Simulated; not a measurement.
Someone proposes this structure and relaxes it. NbH4, start shape: square planar.

```xyz
5

Nb     0.0000     0.0000     0.0000
H      2.0035     0.0000     0.0000
H      0.0000     2.0035     0.0000
H     -2.0035     0.0000     0.0000
H      0.0000    -2.0035     0.0000
```
Charge 0, spin multiplicity 2.

Q: What does the optimisation end at, by CCSD(T)/def2-TZVP with def2 ECPs, unrestricted, no frozen orbitals?

A: After 4 energy evaluations the energy has fallen by 11.0 kcal/mol and the intended bonds are there, in a shape that is square planar. The end point (D4h): saddle of order 4, 1892i, 1460i, 1403i, 1403i cm⁻¹. The lowest imaginary mode moves mainly H2, H3, H4, H5. The symmetry of the start probably held the run here.
Followed downhill from there, the structure relaxes by a further 70.2 kcal/mol and now the bonds are those of the previous point, in a shape that is tetrahedral (now against before: H–Nb 1.76 against 1.85 Å; sorted bond angles differing by up to 68°, perhaps another electronic state). The end point (D2d): minimum.

Final distances Nb1–H2 1.762 Å, Nb1–H3 1.762 Å, Nb1–H4 1.762 Å, Nb1–H5 1.762 Å; angles at Nb1 105, 105, 112, 112, 112, 112°.

At the end point <S²> of the reference = 0.77. Frozen orbitals beyond the core potentials: 0. Spin–orbit coupling is left out, which matters for heavy atoms. The multiplicity was held at 2; other spin states were not compared, and one may lie lower. Bonds are judged by distance (1.2 times the sum of covalent radii, 1.32 for bridging hydrogen, 1.5 where pieces are held stiffly; atoms across a flat four-ring of two O, N, S or halogen bridges, and doubly bridged s-block atoms, are not joined).
